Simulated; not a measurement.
Input file for Al(H)2(OH)(NH3) (AlH6NO), SMILES N.[OH][AlH2] (of its parts, which are bonded in the computed structure), neutral, multiplicity 1, B3LYP-D3(BJ)/def2-TZVP.

Input:
```yaml
crystal:
  periodic: [false, false, false]
  atoms:
    - {symbol: Al, position_ang: [-0.46823334, -0.19800750, 0.45121617]}
    - {symbol: H, position_ang: [0.06675617, -1.23692223, 1.47097892]}
    - {symbol: H, position_ang: [-1.87518936, -0.40146823, -0.17030159]}
    - {symbol: O, position_ang: [0.07339977, 1.35357325, 0.60464736]}
    - {symbol: H, position_ang: [0.32285116, 2.25138585, 0.76671887]}
    - {symbol: N, position_ang: [0.64243972, -0.85312869, -1.19423759]}
    - {symbol: H, position_ang: [0.45585096, -0.27040471, -2.00542324]}
    - {symbol: H, position_ang: [0.39645554, -1.81064419, -1.42036598]}
    - {symbol: H, position_ang: [1.63603263, -0.81453420, -0.98493304]}
basis:
  gaussian:
    orbitals: def2-TZVP
hamiltonian:
  xc: b3lyp
  dispersion: d3bj
relax: {f_tol: 0.002, max_steps: 200}
```

Log of the run:

```
WARN dft: RAYON_NUM_THREADS=1 ignored (pool sized by the plan → 1); use --threads N
Functional definition: B3LYP
integrals: 0.05 GiB planned
829 factors; their error is unknown
mean field: 0.44 GiB planned
mean field evaluation 1: about -10224.9514 eV, gradient 8.3e1 eV
mean field evaluation 2: about -10198.3289 eV, gradient 1.4e2 eV
mean field evaluation 4: about -10236.2276 eV, gradient 1.0e1 eV
mean field evaluation 8: about -10236.4072 eV, gradient 2.5e-2 eV
mean field evaluation 16: about -10236.4160 eV, gradient 2.6e-5 eV
mean field -10236.41603938 eV, -376.1813509551 hartree, gradient 2.6e-5 eV, S^2 0.000000; 0 other end points of the search recorded, 0 dependent functions left out
the calculation of the forces begins
reference -10236.41630619 eV, -376.1813607604 hartree; 17, 17 occupied and 118, 118 virtual orbitals, 829 factors
relax step   1: F+E_penalty+E_count = -10236.64334273 eV  Δ(F+E_penalty+E_count) = +0.000e0 eV  max|allowed force component| = 1.191e0 eV/Å  Δτ_max = 0.0000 Å  (25 SCF iters, accepted)
these checks for a lower state are left out or cut short: starts, cluster_reference, orbital_swaps, neighbouring_geometries, increment
integrals: 0.05 GiB planned
829 factors; their error is unknown
mean field: 0.43 GiB planned
mean field -10236.46387360 eV, -376.1831088305 hartree, gradient 1.1e-5 eV, S^2 0.000000; 0 other end points of the search recorded, 0 dependent functions left out
the calculation of the forces begins
reference -10236.46414123 eV, -376.1831186658 hartree; 17, 17 occupied and 118, 118 virtual orbitals, 829 factors
relax step   2: F+E_penalty+E_count = -10236.68997770 eV  Δ(F+E_penalty+E_count) = -4.663e-2 eV  max|allowed force component| = 6.060e-1 eV/Å  Δτ_max = 0.0507 Å  (30 SCF iters, accepted)
these checks for a lower state are left out or cut short: starts, cluster_reference, orbital_swaps, neighbouring_geometries, increment
integrals: 0.05 GiB planned
829 factors; their error is unknown
mean field: 0.43 GiB planned
mean field -10236.47708594 eV, -376.1835943749 hartree, gradient 1.2e-5 eV, S^2 0.000000; 0 other end points of the search recorded, 0 dependent functions left out
the calculation of the forces begins
reference -10236.47735382 eV, -376.1836042193 hartree; 17, 17 occupied and 118, 118 virtual orbitals, 829 factors
relax step   3: F+E_penalty+E_count = -10236.70344491 eV  Δ(F+E_penalty+E_count) = -1.347e-2 eV  max|allowed force component| = 1.872e-1 eV/Å  Δτ_max = 0.0273 Å  (29 SCF iters, accepted)
these checks for a lower state are left out or cut short: starts, cluster_reference, orbital_swaps, neighbouring_geometries, increment
integrals: 0.05 GiB planned
829 factors; their error is unknown
mean field: 0.44 GiB planned
mean field evaluation 32: about -10236.4712 eV, gradient 3.4e-3 eV
mean field -10236.48195390 eV, -376.1837732692 hartree, gradient 1.2e-5 eV, S^2 0.000000; 0 other end points of the search recorded, 0 dependent functions left out
the calculation of the forces begins
reference -10236.48222188 eV, -376.1837831173 hartree; 17, 17 occupied and 118, 118 virtual orbitals, 829 factors
relax step   4: F+E_penalty+E_count = -10236.70840371 eV  Δ(F+E_penalty+E_count) = -4.959e-3 eV  max|allowed force component| = 2.306e-1 eV/Å  Δτ_max = 0.0176 Å  (29 SCF iters, accepted)
these checks for a lower state are left out or cut short: starts, cluster_reference, orbital_swaps, neighbouring_geometries, increment
integrals: 0.05 GiB planned
829 factors; their error is unknown
mean field: 0.44 GiB planned
mean field -10236.49783818 eV, -376.1843570057 hartree, gradient 1.5e-5 eV, S^2 0.000000; 0 other end points of the search recorded, 0 dependent functions left out
the calculation of the forces begins
reference -10236.49810665 eV, -376.1843668718 hartree; 17, 17 occupied and 118, 118 virtual orbitals, 829 factors
relax step   5: F+E_penalty+E_count = -10236.72501992 eV  Δ(F+E_penalty+E_count) = -1.662e-2 eV  max|allowed force component| = 3.306e-1 eV/Å  Δτ_max = 0.0593 Å  (28 SCF iters, accepted)
these checks for a lower state are left out or cut short: starts, cluster_reference, orbital_swaps, neighbouring_geometries, increment
integrals: 0.05 GiB planned
829 factors; their error is unknown
mean field: 0.44 GiB planned
mean field -10236.51426968 eV, -376.1849608522 hartree, gradient 1.4e-5 eV, S^2 0.000000; 0 other end points of the search recorded, 0 dependent functions left out
the calculation of the forces begins
reference -10236.51454064 eV, -376.1849708097 hartree; 17, 17 occupied and 118, 118 virtual orbitals, 829 factors
relax step   6: F+E_penalty+E_count = -10236.74331468 eV  Δ(F+E_penalty+E_count) = -1.829e-2 eV  max|allowed force component| = 2.022e0 eV/Å  Δτ_max = 0.1952 Å  (34 SCF iters, accepted)
these checks for a lower state are left out or cut short: starts, cluster_reference, orbital_swaps, neighbouring_geometries, increment
integrals: 0.05 GiB planned
829 factors; their error is unknown
mean field: 0.44 GiB planned
mean field -10236.57381656 eV, -376.1871491595 hartree, gradient 1.5e-5 eV, S^2 0.000000; 0 other end points of the search recorded, 0 dependent functions left out
the calculation of the forces begins
reference -10236.57408713 eV, -376.1871591027 hartree; 17, 17 occupied and 118, 118 virtual orbitals, 829 factors
relax step   7: F+E_penalty+E_count = -10236.80255987 eV  Δ(F+E_penalty+E_count) = -5.925e-2 eV  max|allowed force component| = 1.027e0 eV/Å  Δτ_max = 0.0420 Å  (28 SCF iters, accepted)
these checks for a lower state are left out or cut short: starts, cluster_reference, orbital_swaps, neighbouring_geometries, increment
integrals: 0.05 GiB planned
829 factors; their error is unknown
mean field: 0.44 GiB planned
mean field evaluation 64: about -10236.6356 eV, gradient 3.9e-3 eV
mean field -10236.63557401 eV, -376.1894187041 hartree, gradient 1.1e-5 eV, S^2 0.000000; 0 other end points of the search recorded, 0 dependent functions left out
the calculation of the forces begins
reference -10236.63584164 eV, -376.1894285393 hartree; 17, 17 occupied and 118, 118 virtual orbitals, 829 factors
relax step   8: F+E_penalty+E_count = -10236.86513379 eV  Δ(F+E_penalty+E_count) = -6.257e-2 eV  max|allowed force component| = 4.791e-1 eV/Å  Δτ_max = 0.2000 Å  (28 SCF iters, accepted)
these checks for a lower state are left out or cut short: starts, cluster_reference, orbital_swaps, neighbouring_geometries, increment
integrals: 0.05 GiB planned
829 factors; their error is unknown
mean field: 0.44 GiB planned
mean field -10236.64070524 eV, -376.1896072732 hartree, gradient 1.4e-5 eV, S^2 0.000000; 0 other end points of the search recorded, 0 dependent functions left out
the calculation of the forces begins
reference -10236.64097241 eV, -376.1896170915 hartree; 17, 17 occupied and 118, 118 virtual orbitals, 829 factors
relax step   9: F+E_penalty+E_count = -10236.86982078 eV  Δ(F+E_penalty+E_count) = -4.687e-3 eV  max|allowed force component| = 5.011e-2 eV/Å  Δτ_max = 0.0213 Å  (29 SCF iters, accepted)
these checks for a lower state are left out or cut short: starts, cluster_reference, orbital_swaps, neighbouring_geometries, increment
integrals: 0.05 GiB planned
829 factors; their error is unknown
mean field: 0.44 GiB planned
mean field -10236.64071553 eV, -376.1896076514 hartree, gradient 1.4e-5 eV, S^2 0.000000; 0 other end points of the search recorded, 0 dependent functions left out
the calculation of the forces begins
reference -10236.64098278 eV, -376.1896174727 hartree; 17, 17 occupied and 118, 118 virtual orbitals, 829 factors
relax step  10: F+E_penalty+E_count = -10236.86992239 eV  Δ(F+E_penalty+E_count) = -1.016e-4 eV  max|allowed force component| = 1.403e-2 eV/Å  Δτ_max = 0.0049 Å  (30 SCF iters, accepted)
these checks for a lower state are left out or cut short: starts, cluster_reference, orbital_swaps, neighbouring_geometries, increment
integrals: 0.05 GiB planned
829 factors; their error is unknown
mean field: 0.44 GiB planned
mean field -10236.64074617 eV, -376.1896087774 hartree, gradient 1.4e-5 eV, S^2 0.000000; 0 other end points of the search recorded, 0 dependent functions left out
the calculation of the forces begins
reference -10236.64101340 eV, -376.1896185981 hartree; 17, 17 occupied and 118, 118 virtual orbitals, 829 factors
relax step  11: F+E_penalty+E_count = -10236.86992755 eV  Δ(F+E_penalty+E_count) = -5.165e-6 eV  max|allowed force component| = 3.206e-3 eV/Å  Δτ_max = 0.0019 Å  (30 SCF iters, accepted)
these checks for a lower state are left out or cut short: starts, cluster_reference, orbital_swaps, neighbouring_geometries, increment
integrals: 0.05 GiB planned
829 factors; their error is unknown
mean field: 0.44 GiB planned
mean field -10236.64075278 eV, -376.1896090203 hartree, gradient 2.5e-5 eV, S^2 0.000000; 0 other end points of the search recorded, 0 dependent functions left out
the calculation of the forces begins
reference -10236.64102000 eV, -376.1896188404 hartree; 17, 17 occupied and 118, 118 virtual orbitals, 829 factors
relax step  12: F+E_penalty+E_count = -10236.86993091 eV  Δ(F+E_penalty+E_count) = -3.357e-6 eV  max|allowed force component| = 4.602e-4 eV/Å  Δτ_max = 0.0011 Å  (20 SCF iters, accepted)
integrals: 0.05 GiB planned
829 factors; their error is unknown
mean field: 0.44 GiB planned
mean field evaluation 96: about -10225.5181 eV, gradient 8.1e1 eV
mean field -10236.64075278 eV, -376.1896090203 hartree, gradient 2.4e-5 eV, S^2 0.000000; 1 other end points of the search recorded, 0 dependent functions left out
the calculation of the forces begins
reference -10236.64102000 eV, -376.1896188404 hartree; 17, 17 occupied and 118, 118 virtual orbitals, 829 factors
Total energy: -10236.87019813 eV, -376.1980409814 hartree
Atom 0 at    -0.438711    -0.196496     0.416324 Å, force     0.000150     0.000117    -0.000066 eV/Å
Atom 1 at     0.036316    -1.192471     1.569275 Å, force    -0.000025    -0.000047    -0.000072 eV/Å
Atom 2 at    -1.939470    -0.331554    -0.109422 Å, force     0.000021     0.000004     0.000044 eV/Å
Atom 3 at     0.312194     1.367465     0.334636 Å, force    -0.000040    -0.000174    -0.000196 eV/Å
Atom 4 at     0.126666     2.094501     0.926956 Å, force    -0.000098     0.000391     0.000351 eV/Å
Atom 5 at     0.636724    -0.863999    -1.192238 Å, force     0.000051    -0.000335    -0.000279 eV/Å
Atom 6 at     0.442254    -0.257352    -1.984193 Å, force    -0.000222     0.000416    -0.000195 eV/Å
Atom 7 at     0.448041    -1.823337    -1.465444 Å, force    -0.000214    -0.000460     0.000077 eV/Å
Atom 8 at     1.626349    -0.776906    -0.977595 Å, force     0.000377     0.000088     0.000336 eV/Å
Dipole moment:     0.463484    -0.243127    -0.670075 e Å
```

The calculation finished and met its thresholds.

Cost: around 50 core-seconds (rough).
